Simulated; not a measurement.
Values are calculated unless marked as measured or tabulated.
Neutral livermorium, configuration [Rn] 5f14 6d10 7s2 7p4 (a chosen configuration; the ground configuration is not known).

Level of theory: non-relativistic Kohn-Sham, BLYP, spin-polarised, spherical densities, point nucleus; open shells are filled with parallel spins first (spin-orbit coupling, left out, can overturn this in heavy ions); relativity is left out, which matters for an element this heavy (a radial shooting solver on a logarithmic mesh with Libxc functionals).

Energy parts (eV):
part                       energy
total                 -1210731.65
kinetic                1210576.98
electron-nucleus      -2866201.65
Hartree                 462181.93
exchange-correlation    -17288.90

Orbitals (lengths in bohr, moments of r in powers of bohr; r(90%) holds 90 % of the orbital's charge):
| orbital | occ. | eigenvalue (eV) | <r^4> | r(90%) | <r> |
|---|---|---|---|---|---|
| 1s up | 1 | -162575.0 | 1.286e-07 | 0.0231 | 0.01302 |
| 1s down | 1 | -162574.9 | 1.286e-07 | 0.0231 | 0.01302 |
| 2s up | 1 | -29575.45 | 0.00001941 | 0.0826 | 0.05402 |
| 2s down | 1 | -29575.44 | 0.00001941 | 0.0826 | 0.05402 |
| 2p up | 3 | -28829.08 | 0.00001187 | 0.0731 | 0.04544 |
| 2p down | 3 | -28829.06 | 0.00001187 | 0.0731 | 0.04544 |
| 3s up | 1 | -8079.051 | 0.0005816 | 0.192 | 0.1322 |
| 3s down | 1 | -8079.043 | 0.0005816 | 0.192 | 0.1322 |
| 3p up | 3 | -7694.830 | 0.0004932 | 0.185 | 0.1247 |
| 3p down | 3 | -7694.819 | 0.0004932 | 0.185 | 0.1247 |
| 3d up | 5 | -6975.855 | 0.0003005 | 0.164 | 0.1071 |
| 3d down | 5 | -6975.844 | 0.0003005 | 0.164 | 0.1071 |
| 4s up | 1 | -2339.009 | 0.009562 | 0.384 | 0.2713 |
| 4s down | 1 | -2338.994 | 0.009562 | 0.384 | 0.2713 |
| 4p up | 3 | -2147.531 | 0.009392 | 0.383 | 0.2679 |
| 4p down | 3 | -2147.515 | 0.009392 | 0.383 | 0.2679 |
| 4d up | 5 | -1786.918 | 0.008732 | 0.378 | 0.2585 |
| 4d down | 5 | -1786.903 | 0.008732 | 0.378 | 0.2585 |
| 4f up | 7 | -1277.679 | 0.006791 | 0.357 | 0.2367 |
| 4f down | 7 | -1277.665 | 0.006791 | 0.357 | 0.2367 |
| 5s up | 1 | -604.3283 | 0.1293 | 0.734 | 0.5245 |
| 5s down | 1 | -604.3010 | 0.1293 | 0.734 | 0.5245 |
| 5p up | 3 | -518.6603 | 0.1428 | 0.753 | 0.5349 |
| 5p down | 3 | -518.6317 | 0.1428 | 0.753 | 0.5349 |
| 5d up | 5 | -361.9026 | 0.1791 | 0.800 | 0.5588 |
| 5d down | 5 | -361.8706 | 0.1791 | 0.800 | 0.5588 |
| 5f up | 7 | -157.7879 | 0.3013 | 0.914 | 0.6162 |
| 5f down | 7 | -157.7473 | 0.3012 | 0.914 | 0.6162 |
| 6s up | 1 | -113.7071 | 2.183 | 1.49 | 1.063 |
| 6s down | 1 | -113.6311 | 2.180 | 1.49 | 1.063 |
| 6p up | 3 | -83.2770 | 2.928 | 1.60 | 1.135 |
| 6p down | 3 | -83.1978 | 2.917 | 1.60 | 1.135 |
| 6d up | 5 | -33.5078 | 6.858 | 1.99 | 1.366 |
| 6d down | 5 | -33.3604 | 6.721 | 1.98 | 1.361 |
| 7s up | 1 | -11.9261 | 83.71 | 3.72 | 2.584 |
| 7s down | 1 | -11.1106 | 85.24 | 3.73 | 2.583 |
| 7p up | 3 | -5.6167 | 200.1 | 4.63 | 3.135 |
| 7p down | 1 | -4.8092 | 228.1 | 4.78 | 3.199 |

The highest occupied level is 7p down at -4.809 eV. Spin moment in Bohr magnetons: 2. The density falls to 0.001 e/bohr^3 at r = 5.07 bohr. The electron density at the nucleus is 1.135e+06 e/bohr^3. Virial ratio -V/T = 2.00013. The spin density at the nucleus is -0.7710 e/bohr^3 (1s -0.0619, 2s 0.0087, 3s 0.0162, 4s 0.0037, 5s 0.0096, 6s 0.0520, 7s -0.7992). Summed over all electrons, <r^2> = 107.2 bohr^2, which gives a Langevin (diamagnetic) susceptibility term of -84.9 x 10^-6 cm^3/mol.

The run behind this needed 0.29 s of wall time on one thread (processor not recorded).
